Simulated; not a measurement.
Consider the redistribution: `CC[O][GaH2]` + `OBB[SiH3]` → `[SiH3][BH][GaH2]` + `CCOBO`.

Calculated with an electronic-structure code (gas phase, PBE0-D4/def2-TZVP geometries, no zero-point term in ΔE). CCSD(T)/CBS adds triple-zeta CCSD(T) − MP2 to the extrapolated MP2 energy (def2 sets, frozen cores). Functionals use def2-TZVPP. For Ga outer-core shells are correlated without core-valence functions, which leaves a few kJ/mol of doubt a bond. Scalar relativity is left out up to krypton. One conformer a species, not always the lowest.

`CC[O][GaH2]`:

```xyz
11

C    -1.068    0.419   -0.608
C     0.419    0.587   -0.831
O     1.247   -0.060    0.098
Ga    0.866   -1.062    1.519
H    -1.624    0.957   -1.380
H    -1.363   -0.633   -0.653
H    -1.374    0.815    0.364
H     0.679    0.217   -1.832
H     0.669    1.656   -0.821
H    -0.616   -1.352    1.917
H     2.165   -1.546    2.226
```

`OBB[SiH3]`:

Cartesian coordinates in Å:
```
O 0.414 0.986 2.140
B 0.912 0.217 1.140
B 0.529 0.393 -0.466
Si -1.039 -0.526 -1.330
H 0.728 0.731 3.011
H 1.671 -0.691 1.417
H 1.222 1.038 -1.204
H -1.680 -1.581 -0.499
H -2.051 0.552 -1.554
H -0.705 -1.119 -2.656
```

`[SiH3][BH][GaH2]`:

Z-matrix (Å, degrees):
```
Si
B 1 2.007
H 1 1.490 2 113.1
H 1 1.489 2 114.7 3 124.7
H 1 1.495 2 104.9 3 -117.6
Ga 2 2.057 1 124.5 3 -141.3
H 2 1.200 1 115.3 3 41.4
H 6 1.575 2 121.3 1 92.5
H 6 1.574 2 122.4 1 -85.7
```

`CCOBO`:

Cartesian coordinates in Å:
```
C 1.221 0.078 -1.223
C 0.746 -0.515 0.082
O -0.665 -0.430 0.183
B -1.267 0.384 1.085
O -2.621 0.449 1.132
H 2.303 -0.039 -1.320
H 0.743 -0.420 -2.069
H 0.985 1.143 -1.274
H 1.211 -0.005 0.932
H 1.012 -1.574 0.141
H -0.635 1.054 1.853
H -3.033 -0.124 0.478
```

| level | ΔE (kJ/mol) | difference from CCSD(T)/CBS |
| --- | --- | --- |
| PBE-D4 | -89.1 | 3.7 |
| r2SCAN-D4 | -91.3 | 1.5 |
| PBE0-D4 | -93.8 | -1.0 |
| ωB97X-V | -88.3 | 4.5 |
| B2PLYP | -89.8 | 3.0 |
| PBE0 | -94.9 | -2.1 |
| HF/def2-TZVPP | -97.0 | -4.2 |
| HF/def2-QZVPP | -96.0 | -3.2 |
| MP2/def2-QZVPP | -90.0 | 2.8 |
| MP2/CBS(def2) | -90.9 | 1.9 |
| CCSD(T)/CBS | -92.8 | 0 |

Largest T1 diagnostic among the species: 0.015.

In def2-TZVPP, CCSD(T) changes the Hartree–Fock value by +5.4 kJ/mol (the triples alone add +1.5 kJ/mol) and MP2 changes it by +7.3 kJ/mol. From PBE to PBE0 (25 % exact exchange), in def2-TZVPP and without D4, ΔE moves by −4.5 kJ/mol.

CCSD(T)/CBS has its own doubt, a few kJ/mol and more with outer-core shells, so smaller differences from it don't rank the levels.

Wall-clock times of runs on species here (9 to 12 atoms): PBE-D4/def2-TZVPP single point (4 runs), 1.1 to 3.1 s each; PBE0-D4/def2-TZVPP single point (4 runs), 1.3 to 3.1 s each; wB97X-V/def2-TZVPP single point (4 runs), 3.4 to 10 s each; MP2/def2-QZVPP single point (4 runs), 9 to 35 s each; CCSD(T)/def2-TZVPP single point (4 runs), 23 s to 6.7 min each; PBE0-D4/def2-TZVP vibrational analysis (3 runs), 43 s to 2.6 min each. They ran on 2 to 4 threads of AMD EPYC 9R45 or Arm Neoverse V1 (where recorded). Some hosts were shared, and the program was a development build.
